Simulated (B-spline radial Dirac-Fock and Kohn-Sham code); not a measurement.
**Relativistic shifts of the levels of Db²⁺**

System: the Db²⁺ ion, 1s2 2s2 2p6 3s2 3p6 3d10 4s2 4p6 4d10 4f14 5s2 5p6 5d10 5f14 6s2 6p6 6d2 7s1 (predicted ground configuration).

Both columns are ΔSCF binding energies of the configuration average from a radial finite-basis atomic code: non-relativistic Hartree-Fock with a point nucleus, and Dirac-Fock with a finite nucleus and the Coulomb interaction alone, averaged over the two j levels with weights 2j+1.

```
shell  Hartree-Fock (eV)  Dirac-Fock (eV)  shift (eV)  shift (%)
   1s           132897.2         161935.5   +29038.23     +21.85
   2s            23846.8          32088.7    +8241.82     +34.56
   2p            23146.1          26029.8    +2883.67     +12.46
   3s             6352.3           8520.2    +2167.94     +34.13
   3p             6000.6           6842.5     +841.88     +14.03
   3d             5350.1           5320.8      -29.29      -0.55
   4s             1765.5           2390.9     +625.33     +35.42
   4p             1594.3           1831.3     +237.05     +14.87
   4d             1275.3           1265.0      -10.27      -0.81
   4f              827.3            761.7      -65.53      -7.92
   5s              431.4            600.9     +169.57     +39.31
   5p              357.9            415.6      +57.68     +16.12
   5d              225.8            217.9       -7.94      -3.51
   5f              61.78            46.69      -15.10     -24.43
   6p              56.18            63.78       +7.61     +13.54
   6d              25.21            22.44       -2.78     -11.01
   7s              18.62            23.00       +4.39     +23.56
```

Relativity binds 1s, 2s, 2p, 3s, 3p, 4s, 4p, 5s, 5p, 6p, 7s more strongly, among those listed most of all 5s in relative terms, and 3d, 4d, 4f, 5d, 5f, 6d more weakly, because the contracted s and p shells screen the nucleus better.

Values without a named source are computed, but for edge energies of neutral atoms, which are taken from tables.
